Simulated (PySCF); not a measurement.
Geometry:
```csv
atom,x (Å),y (Å),z (Å)
W1,-0.003,0.000,-1.394
C2,-0.007,0.000,0.839
N3,-0.676,-0.818,1.685
C4,-0.442,-0.524,3.011
C5,0.416,0.528,3.013
N6,0.658,0.819,1.687
H7,-1.280,-1.556,1.346
H8,-0.892,-1.077,3.831
H9,0.863,1.081,3.834
H10,1.261,1.559,1.350
C11,0.001,-0.005,-3.428
O12,0.002,-0.009,-4.578
C13,2.056,0.012,-1.383
O14,3.204,0.027,-1.379
C15,-2.062,-0.007,-1.391
O16,-3.210,-0.016,-1.392
C17,-0.014,2.058,-1.394
O18,-0.015,3.206,-1.393
C19,0.004,-2.057,-1.386
O20,0.000,-3.206,-1.379
```

Theory: coordinates at the PBE0-D3(BJ)/def2-SVP level, NMR shieldings at KT2/pcSseg-1 (def2-TZVP on W)/GIAO, in PySCF 2.14 (one conformer, scalar relativity only through the core potential, no solvent, one averaged value for each set of equivalent atoms).

References, each an isolated molecule treated in the same way: $^{13}$C (σref 183.22), $^{1}$H (σref 31.18) against TMS; $^{15}$N (σref 264.30) vs NH3; $^{17}$O (σref 330.66) against H2O.

```csv
atoms,nucleus,count,δ (ppm)
O14/O16/O18/O20,$^{17}$O,4,?
H7/H10,$^{1}$H,2,8.20
N3/N6,$^{15}$N,2,200.3
H8/H9,$^{1}$H,2,6.79
C13/C15/C17/C19,$^{13}$C,4,192.2
O12,$^{17}$O,1,401.2
C4/C5,$^{13}$C,2,?
C2,$^{13}$C,1,?
C11,$^{13}$C,1,197.1
```

Fill in the missing shifts.

Results:


- C2: 175.1 ppm, carbon bonded to 2 N, W
- C4/C5: 112.3 ppm, carbon bonded to C, N, H
- O14/O16/O18/O20: 385.7 ppm, oxygen bonded to C

W is described by an effective core potential, so it has no shielding of its own here; spin–orbit effects on the atoms bonded to it, which can be large, are absent, and the values of these neighbours are rough. OH and NH positions are those of a molecule without intermolecular hydrogen bonds; in solution they move with solvent, concentration and temperature, and exchange usually removes their couplings. Shifts are as computed, not scaled to solution data. Of 1313 compounds with measured shifts, 239 miss one by over three times the rms of a fit or turn the order of signals round; such compounds aren't used in these exercises. Unscaled 17O shifts of doubly bonded oxygen tend to come out too high, by tens of ppm or more. Experimental scales use liquid or dissolved standards, which lie at an offset from isolated NH3 (liquid NH3: subtract about 20 ppm) and H2O (liquid H2O: subtract about 36 ppm). Unscaled 15N shifts of sp2 nitrogen come out 20 to 40 ppm too high even then.

Run time: the KT2/pcSseg-1 W:def2-TZVP NMR shielding run behind this (20 atoms in its input) took 66 s on 2 threads of Intel Xeon 6975P-C, with a peak memory of 2.3 GiB. The host was shared with other jobs, which can slow a run.
